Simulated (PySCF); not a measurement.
Species: C7H4F4OS.
SMILES with atom numbers: `[F:1][c:2]1[cH:3][cH:4][c:5]([SH:6])[c:7]([O:8][C:9]([F:10])([F:11])[F:12])[cH:13]1` (hydrogens: H14 on C3; H15 on C4; H16 on S6; H17 on C13)

Structure optimised with GFN2-xTB, isolated species.

What internal coordinates does the optimisation give?

```
          bond  length (Å)
         F1–C2       1.342
         C2–C3       1.382
         C3–C4       1.380
         C4–C5       1.391
         C5–S6       1.759
         C5–C7       1.398
         C7–O8       1.409
         O8–C9       1.322
C9–F10, C9–F12       1.341
        C9–F11       1.329
        C7–C13       1.382
        C2–C13       1.386
        C3–H14       1.077
        C4–H15       1.078
        S6–H16       1.328
       C13–H17       1.078
```

Bonds in one row agree within 0.01 Å and their mean is given. A selection of angles:
```
     angle  degrees
  F1–C2–C3    119.6
 F1–C2–C13    118.2
 C3–C2–C13    122.2
  C2–C3–C4    118.5
 C2–C3–H14    120.1
 C4–C3–H14    121.4
  C3–C4–C5    121.0
 C3–C4–H15    120.4
 C5–C4–H15    118.5
  C4–C5–S6    118.4
  C4–C5–C7    119.0
  S6–C5–C7    122.6
 C5–S6–H16     96.6
  C5–C7–O8    115.8
 C5–C7–C13    120.7
 O8–C7–C13    123.4
  C7–O8–C9    120.7
 O8–C9–F10    114.1
 O8–C9–F11    108.2
F10–C9–F11    107.0
F10–C9–F12    106.0
C7–C13–H17    122.8
 C2–C13–C7    118.5
C2–C13–H17    118.7
```

Dihedral angles: C5–C7–O8–C9 -179° (antiperiplanar); C7–O8–C9–F10 61° (synclinal); H16–S6–C5–C4 180° (antiperiplanar).

O8 (aryl ether oxygen) is bent (angle 120.7°). The 6-membered ring C2–C3–C4–C5–C7–C13 has internal angles of 118.5° to 122.2°; it is planar, 0.00 Å rms from its mean plane, widest ring torsion 0°. Of the pairs four or more bonds apart, O8···H16 is among the closest relative to their van der Waals radii: 2.20 Å, 81 % of the sum of Bondi's values. The C–O distances run from 1.322 Å (O8–C9, drawn single) to 1.409 Å (C7–O8, drawn single), a spread of 0.087 Å.

Point group: Cs (tolerance 0.08 Å). GFN2-xTB frequencies: not computed here. The numbers are those of one conformer (C4–C5–S6–H 180°, C5–C7–O8–C9 -179°).

Timing: the PBE0/pcSseg-1 NMR shielding run behind this (17 atoms in its input) took 57 s of wall time on one thread (processor not recorded).
